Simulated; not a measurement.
Correlation energies from several functionals, in hartree. Species: Zn [Ar] 3d10 4s2; Se+ [Ar] 3d10 4s2 4p3; Ac2+ [Rn] 7s1; Li+ [He]. All-electron calculation, non-relativistic Kohn-Sham, PBE, spin-polarised, spherical densities, point nucleus. Program: a radial shooting solver on a logarithmic mesh with Libxc functionals. Every spin shell is full or empty, so the densities are truly spherical. Functionals are evaluated on that one density, not self-consistently.

PW92: Zn -2.6529; Se+ -2.9851; Ac2+ -9.2125; Li+ -0.13413
PZ: Zn -2.6488; Se+ -2.9793; Ac2+ -9.2236; Li+ -0.13351
PBE: Zn -1.4010; Se+ -1.5860; Ac2+ -5.4383; Li+ -0.044146
PBEsol: Zn -1.6077; Se+ -1.8161; Ac2+ -6.0819; Li+ -0.055988
LYP: Zn -1.4303; Se+ -1.5824; Ac2+ -4.7573; Li+ -0.047682
P86: Zn -1.5954; Se+ -1.8037; Ac2+ -6.1158; Li+ -0.044681
PW91: Zn -1.5212; Se+ -1.7237; Ac2+ -5.8345; Li+ -0.049990
AM05: Zn -2.4416; Se+ -2.7579; Ac2+ -8.6955; Li+ -0.11681
revTPSS: Zn -1.4296; Se+ -1.6133; Ac2+ -5.4777; Li+ -0.047978
SCAN: Zn -1.4250; Se+ -1.5934; Ac2+ -5.4759; Li+ -0.040212
B95: Zn -1.6757; Se+ -1.9034; Ac2+ -6.7952; Li+ -0.049905

Time and hardware: 4 timed runs behind this took 0.11 to 0.45 s of wall time each, on one thread (processor not recorded).
